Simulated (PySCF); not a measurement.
Calculation: B3LYP-D3(BJ)/def2-TZVP in PySCF. Isolated molecules, 0 K electronic values unless said otherwise. One relaxed conformer stands for a flexible species; it need not be the lowest. B3LYP has the VWN-RPA correlation part, as in Gaussian. 

Reference species (SMILES): `C#CCCC` (neutral, multiplicity 1).

```
Item              Value
-------------  --------
HOMO           -7.42 eV
HOMO–LUMO gap   8.10 eV
```

Changed species: `C1=CC1CC` (C–C–C–C torsion 147°).

**Question.** What does the change do to the HOMO and HOMO–LUMO gap?

**Answer.** the HOMO rises by 0.47 eV, to -6.95 eV; the HOMO–LUMO gap drops by 1.29 eV, to 6.81 eV.
